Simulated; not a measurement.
Species: the hassium ion Hs4+. Configuration: [Rn] 5f14 6d4. Calculated with a radial shooting solver on a logarithmic mesh with Libxc functionals: scalar-relativistic Kohn-Sham, BLYP, spin-polarised, spherical densities, finite nucleus; open shells are filled with parallel spins first (spin-orbit coupling, left out, can overturn this in heavy ions); Fermi nuclear charge, rms radius 5.97 fm (estimated from 0.836 A^(1/3) + 0.57 fm).

Unscreened Slater integrals over Kohn-Sham orbitals (eV). They are taken over the spin-up orbitals.

| integral | value |
|---|---|
| F0(6d,6d) | 13.960 |
| F2(6d,6d) | 7.5900 |
| F4(6d,6d) | 5.1337 |
| F0(6d,5f) | 17.211 |
| F2(6d,5f) | 5.3254 |
| F4(6d,5f) | 2.6998 |
| G1(6d,5f) | 2.0245 |
| G3(6d,5f) | 1.7637 |
| G5(6d,5f) | 1.4059 |
| F0(6d,6p) | 15.816 |
| F2(6d,6p) | 7.9007 |
| G1(6d,6p) | 8.8855 |
| G3(6d,6p) | 5.6270 |
| F0(6d,6s) | 16.642 |
| G2(6d,6s) | 4.2108 |
| F0(5f,5f) | 30.714 |
| F2(5f,5f) | 15.560 |
| F4(5f,5f) | 10.321 |
| F6(5f,5f) | 7.6473 |
| F0(5f,6p) | 22.308 |
| F2(5f,6p) | 9.1710 |
| G2(5f,6p) | 4.7688 |
| G4(5f,6p) | 3.7280 |
| F0(5f,6s) | 26.214 |
| G3(5f,6s) | 7.2331 |
| F0(6p,6p) | 19.140 |
| F2(6p,6p) | 10.530 |
| F0(6p,6s) | 20.988 |
| G1(6p,6s) | 12.501 |
| F0(6s,6s) | 23.852 |

Derived for the open shells (J is the average intra-shell exchange parameter used in DFT+U). 6d: Racah B = F2/49 - 5 F4/441 = 0.09669 eV, C = 35 F4/441 = 0.4074 eV, C/B = 4.21, F4/F2 = 0.676, J = (F2 + F4)/14 = 0.9088 eV.

Timing: the run behind this needed 0.5 s of wall time on one thread (processor not recorded).
